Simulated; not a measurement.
All-electron atom: neutral livermorium in [Rn] 5f14 6d10 7s1 7p4 6f1 (a chosen configuration; the ground configuration is not known). All-electron calculation, scalar-relativistic Kohn-Sham, LDA (Slater exchange, Perdew-Wang correlation), spin-polarised, spherical densities, finite nucleus; open shells are filled with parallel spins first (spin-orbit coupling, left out, can overturn this in heavy ions); Fermi nuclear charge, rms radius 6.12 fm (estimated from 0.836 A^(1/3) + 0.57 fm). Program: a radial shooting solver on a logarithmic mesh with Libxc functionals.

Unscreened Slater integrals over Kohn-Sham orbitals (hartree). They are taken over the spin-up orbitals.

\begin{tabular}{lr}
integral & value \\ \hline
F0(6f,6f) & 0.055225 \\
F2(6f,6f) & 0.031027 \\
F4(6f,6f) & 0.020907 \\
F6(6f,6f) & 0.015552 \\
F0(6f,7p) & 0.069474 \\
F2(6f,7p) & 0.0049510 \\
G2(6f,7p) & 0.0011136 \\
G4(6f,7p) & 0.00072044 \\
F0(6f,7s) & 0.069613 \\
G3(6f,7s) & 0.00040560 \\
F0(6f,6d) & 0.069665 \\
F2(6f,6d) & 0.0015806 \\
F4(6f,6d) & 0.00028757 \\
G1(6f,6d) & 0.00032376 \\
G3(6f,6d) & 0.00019240 \\
G5(6f,6d) & 0.00013446 \\
F0(7p,7p) & 0.32961 \\
F2(7p,7p) & 0.18127 \\
F0(7p,7s) & 0.37655 \\
G1(7p,7s) & 0.18627 \\
F0(7p,6d) & 0.39925 \\
F2(7p,6d) & 0.14137 \\
G1(7p,6d) & 0.058785 \\
G3(7p,6d) & 0.048818 \\
F0(7s,7s) & 0.46896 \\
F0(7s,6d) & 0.52778 \\
G2(7s,6d) & 0.17633 \\
F0(6d,6d) & 0.64492 \\
F2(6d,6d) & 0.34728 \\
F4(6d,6d) & 0.23557 \\
\end{tabular}

Derived for the open shells (J is the average intra-shell exchange parameter used in DFT+U). 7p: J = F2/5 = 0.03625 hartree. 6f: F4/F2 = 0.674, F6/F2 = 0.501, J = (286 F2 + 195 F4 + 250 F6)/6435 = 0.002617 hartree.

Run time: the calculation behind this took 0.44 s of wall time on one thread (processor not recorded).
